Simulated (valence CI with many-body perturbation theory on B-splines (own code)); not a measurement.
# Forbidden lines of Th17+

Computed by relativistic CI+MBPT: five valence electrons over a frozen Dirac-Fock core [Xe] 4f14, radial functions for each j: 7 s, 7 p, 8 d, 6 f, 4 g, 1 h, with the one-electron correlation potential Σ1, the two-electron term Σ2, the three-electron term Σ3, Breit, model QED; selected CI, second order for the rest (own B-spline code, finite nucleus).

No measured spectrum was set against this ion. As an estimate, terms of the open shell hold to 2 to 4 % of their energy, and close levels can change places. Among the levels kept, up to 290 cm⁻¹ of a level comes from second order outside the variational space, and about a tenth of that is noise between levels of different J, which matters for small intervals. The list stops below the first excitations out of the core. Only levels of the ground parity were solved; by the run's estimate the other parity begins above the list, which can be wrong where configurations are misplaced.

Lines 51 to 100 of 120 in falling wavelength, among levels below 566450 cm⁻¹, chosen from the decays that carry over 1 % of a level's rate. Wavelengths and rates use the calculated energies, so an error of 3000 cm⁻¹ moves a line at 1526 Å by 4.6 % and its rate by three times that or more. Electric multipoles are in the length gauge, E1 and E2 with the static RPA response of the core. S is in atomic units (e²a₀⁴ for E2 and M2, e²a₀⁶ for E3), for M1 in squared Bohr magnetons. Weak lines are less certain than strong ones. Lines between different terms over intervals too small for the method are left out, as are lines whose strength nearly cancels.

Levels are named by their leading jj configuration (3d3/2^4 stands for four electrons in 3d with j = 3/2), which in mixed levels can hold well under half, so a name can repeat and another be missing. Letters in brackets count levels of one name in rising energy.

```csv
λ vac (Å),Upper,Lower,Type,A (s⁻¹),S (a.u.)
1526,(5d3/2 5d5/2^4) J=5/2 [a],(5d3/2^2 5d5/2^3) J=7/2 [a],M1,3.28e+03,2.59e+00
1519,(5d3/2^3 5d5/2^2) J=7/2 [a],(5d3/2^4 5d5/2) J=5/2,M1,2.09e+03,2.17e+00
1512,(5d3/2^2 5d5/2^3) J=13/2,(5d3/2^3 5d5/2^2) J=11/2,M1,7.62e+02,1.37e+00
1511,(5d3/2^2 5d5/2^3) J=5/2 [a],(5d3/2^3 5d5/2^2) J=5/2 [a],M1,9.19e+03,7.05e+00
1492,(5d3/2^2 5d5/2^3) J=5/2 [d],(5d3/2^2 5d5/2^3) J=3/2 [a],M1,1.72e+02,1.27e-01
1491,(5d3/2^2 5d5/2^3) J=3/2 [c],(5d3/2^2 5d5/2^3) J=1/2 [a],M1,9.37e+01,4.61e-02
1474,(5d3/2^3 5d5/2^2) J=3/2 [a],(5d3/2^4 5d5/2) J=5/2,M1,5.69e+03,2.70e+00
1452,(5d3/2^2 5d5/2^3) J=3/2 [a],(5d3/2^3 5d5/2^2) J=3/2 [a],M1,4.87e+03,2.21e+00
1413,(5d3/2^2 5d5/2^3) J=5/2 [b],(5d3/2^3 5d5/2^2) J=3/2 [a],M1,8.10e+02,5.08e-01
1391,(5d3/2 5d5/2^4) J=11/2,(5d3/2^2 5d5/2^3) J=13/2,M1,1.42e+03,1.71e+00
1391,(5d3/2^2 5d5/2^3) J=7/2 [b],(5d3/2^3 5d5/2^2) J=5/2 [b],M1,9.56e+01,7.62e-02
1374,(5d3/2^2 5d5/2^3) J=5/2 [b],(5d3/2^3 5d5/2^2) J=7/2 [a],M1,1.67e+03,9.62e-01
1369,(5d3/2^2 5d5/2^3) J=9/2 [b],(5d3/2^3 5d5/2^2) J=9/2,M1,4.39e+03,4.17e+00
1360,(5d3/2^2 5d5/2^3) J=3/2 [b],(5d3/2^3 5d5/2^2) J=1/2,M1,5.96e+02,2.22e-01
1356,(5d3/2^2 5d5/2^3) J=5/2 [c],(5d3/2^3 5d5/2^2) J=5/2 [b],M1,1.12e+02,6.22e-02
1349,(5d3/2 5d5/2^4) J=7/2 [a],(5d3/2^2 5d5/2^3) J=9/2 [a],M1,4.34e+03,3.16e+00
1325,(5d3/2^2 5d5/2^3) J=7/2 [b],(5d3/2^3 5d5/2^2) J=9/2,M1,1.14e+03,7.86e-01
1315,(5d3/2^3 5d5/2^2) J=9/2,(5d3/2^4 5d5/2) J=5/2,E2,2.45e+00,8.61e-02
1312,(5d3/2^2 5d5/2^3) J=7/2 [c],(5d3/2^3 5d5/2^2) J=7/2 [b],M1,1.69e+03,1.13e+00
1301,(5d3/2 5d5/2^4) J=5/2 [a],(5d3/2^2 5d5/2^3) J=5/2 [a],M1,1.19e+04,5.83e+00
1298,(5d3/2^2 5d5/2^3) J=3/2 [b],(5d3/2^3 5d5/2^2) J=5/2 [b],M1,1.00e+03,3.26e-01
1290,(5d3/2^2 5d5/2^3) J=7/2 [a],(5d3/2^3 5d5/2^2) J=5/2 [a],M1,1.13e+03,7.22e-01
1270,(5d3/2^2 5d5/2^3) J=9/2 [b],(5d3/2^3 5d5/2^2) J=11/2,M1,1.46e+03,1.11e+00
1262,(5d3/2 5d5/2^4) J=11/2,(5d3/2^2 5d5/2^3) J=9/2 [a],M1,1.88e+03,1.68e+00
1256,(5d3/2^3 5d5/2^2) J=5/2 [b],(5d3/2^4 5d5/2) J=5/2,M1,6.40e+01,2.82e-02
1256,(5d3/2^3 5d5/2^2) J=5/2 [b],(5d3/2^4 5d5/2) J=5/2,E2,1.57e+01,2.63e-01
1252,(5d3/2 5d5/2^4) J=7/2 [a],(5d3/2^2 5d5/2^3) J=7/2 [a],M1,3.82e+03,2.22e+00
1244,(5d3/2^2 5d5/2^3) J=1/2 [b],(5d3/2^3 5d5/2^2) J=1/2,M1,2.30e+03,3.29e-01
1224,(5d3/2 5d5/2^4) J=11/2,(5d3/2^2 5d5/2^3) J=11/2,M1,6.36e+03,5.19e+00
1204,(5d3/2^3 5d5/2^2) J=1/2,(5d3/2^4 5d5/2) J=5/2,E2,6.09e+00,2.75e-02
1201,(5d3/2^2 5d5/2^3) J=9/2 [b],(5d3/2^3 5d5/2^2) J=7/2 [a],M1,1.39e+03,8.91e-01
1175,(5d3/2^2 5d5/2^3) J=7/2 [c],(5d3/2^3 5d5/2^2) J=5/2 [b],M1,8.80e+02,4.23e-01
1170,(5d3/2^2 5d5/2^3) J=5/2 [c],(5d3/2^3 5d5/2^2) J=3/2 [a],M1,1.21e+03,4.30e-01
1167,(5d3/2^2 5d5/2^3) J=7/2 [b],(5d3/2^3 5d5/2^2) J=7/2 [a],M1,7.33e+01,3.46e-02
1145,(5d3/2^2 5d5/2^3) J=3/2 [c],(5d3/2^2 5d5/2^3) J=5/2 [a],M1,1.05e+02,2.35e-02
1143,(5d3/2^2 5d5/2^3) J=5/2 [c],(5d3/2^3 5d5/2^2) J=7/2 [a],M1,3.14e+03,1.04e+00
1130,(5d3/2^3 5d5/2^2) J=7/2 [b],(5d3/2^4 5d5/2) J=5/2,M1,1.45e+02,6.22e-02
1128,(5d3/2^2 5d5/2^3) J=7/2 [c],(5d3/2^3 5d5/2^2) J=9/2,M1,1.81e+03,7.69e-01
1127,(5d3/2^2 5d5/2^3) J=9/2 [c],(5d3/2^3 5d5/2^2) J=7/2 [b],M1,1.77e+03,9.42e-01
1127,(5d3/2^2 5d5/2^3) J=3/2 [b],(5d3/2^3 5d5/2^2) J=3/2 [a],M1,1.17e+03,2.48e-01
1115,(5d3/2^2 5d5/2^3) J=3/2 [c],(5d3/2^3 5d5/2^2) J=3/2 [b],M1,9.51e+02,1.95e-01
1102,(5d3/2^2 5d5/2^3) J=3/2 [a],(5d3/2^3 5d5/2^2) J=5/2 [a],M1,3.76e+03,7.46e-01
1096,(5d3/2 5d5/2^4) J=7/2 [a],(5d3/2^2 5d5/2^3) J=5/2 [a],M1,5.10e+02,2.00e-01
1091,(5d3/2^2 5d5/2^3) J=5/2 [d],(5d3/2^2 5d5/2^3) J=5/2 [a],M1,1.65e+03,4.79e-01
1064,(5d3/2^2 5d5/2^3) J=5/2 [d],(5d3/2^3 5d5/2^2) J=3/2 [b],M1,1.57e+03,4.20e-01
1046,(5d3/2^2 5d5/2^3) J=1/2 [b],(5d3/2^3 5d5/2^2) J=3/2 [a],M1,4.01e+03,3.40e-01
947.3,(5d3/2^2 5d5/2^3) J=7/2 [b],(5d3/2^3 5d5/2^2) J=5/2 [a],M1,3.04e+01,7.66e-03
936.0,(5d3/2^2 5d5/2^3) J=9/2 [c],(5d3/2^3 5d5/2^2) J=11/2,M1,5.11e+02,1.55e-01
931.3,(5d3/2^2 5d5/2^3) J=5/2 [c],(5d3/2^3 5d5/2^2) J=5/2 [a],M1,9.28e+01,1.67e-02
914.2,(5d3/2 5d5/2^4) J=5/2 [a],(5d3/2^3 5d5/2^2) J=5/2 [b],M1,9.69e+02,1.65e-01
```

Run time: the calculation behind this took 8.2 min of wall time on one thread of Arm Neoverse V2. The host was shared, so the time is rough.
